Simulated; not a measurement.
# Four-centre ligand exchange

Start structure (CH$_{8}$AlNO, closed shell), relaxed at PBE0-D4/def2-TZVP:

```xyz
12
angstrom
Al -0.1076 -0.6891 0.1181
H 0.7982 -2.0071 0.2715
C -0.3964 0.0260 -1.6918
O -1.3628 -0.4684 1.3041
H 1.8832 0.3879 1.4397
N 1.0181 0.7448 1.0502
H 0.5387 0.1076 -2.2583
H -0.8684 1.0150 -1.6858
H -1.0524 -0.6274 -2.2774
H -2.0895 -1.0729 1.4299
H 1.2297 1.5586 0.4842
H 0.4092 1.0254 1.8156
```

The step: CH₅AlO ([CH3][AlH][OH]) + NH₃ → CH₆AlNO ([CH3][Al]([NH2])[OH]) + H₂; bonds formed: H2–H5; dative contacts that become bonds: Al1–N6; bonds broken: Al1–H2, H5–N6. Basis: def2-TZVPP and def2-QZVPP; cores frozen in the correlated methods. Extrapolation: Hartree–Fock as exp(−7.88 √X), correlation as X^−2.97. Energies below are by CCSD(T) at an estimated basis limit (MP2 extrapolated from triple and quadruple zeta, plus CCSD(T) − MP2 in triple zeta).

**Question.** What are the electronic barrier and the energy of the step, from the start structure to the end structure? (An estimate is asked for; the value comes from the calculation.)

**Answer.** Computed: Barrier 129.6 kJ/mol; step energy 33.8 kJ/mol (uphill); reverse barrier, their difference, 95.8 kJ/mol. Barrier and step energy count from the start structure, the reverse barrier from the end structure.

The saddle point: One imaginary mode of 1233i cm⁻¹.
```json
{"pair": "Al1–N6", "start (Å)": "2.05", "saddle (Å)": "1.89", "end (Å)": "1.77"}
{"pair": "H2–H5", "start (Å)": "2.88", "saddle (Å)": "1.02", "end (Å)": "0.75"}
{"pair": "Al1–H2", "start (Å)": "1.61", "saddle (Å)": "1.83", "end (Å)": "2.86"}
{"pair": "H5–N6", "start (Å)": "1.01", "saddle (Å)": "1.38", "end (Å)": "3.00"}
```

Zero-point energy (harmonic, PBE0-D4): ZPE is 248.1 kJ/mol at the start and 234.2 kJ/mol at the saddle, so the barrier goes from 129.6 to 115.7 kJ/mol.

The T1 diagnostic stays at or below 0.012.

The step is the kind of exchange with an N–H group that builds nitride films in atomic layer and chemical vapour deposition.

Labels in which every atom is bracketed show which atoms are joined, not bond orders.

For scale, one of the runs: CCSD(T)/def2-TZVPP, 247 basis functions, launched by `dft run in.yaml --threads 4 --pin off --events-out ev --progress --plain --max-ram 9574MiB`. The run took 34 s on 4 CPU threads of an AMD EPYC 9R45 (shared host), with 5.1 GiB of host memory at its peak.
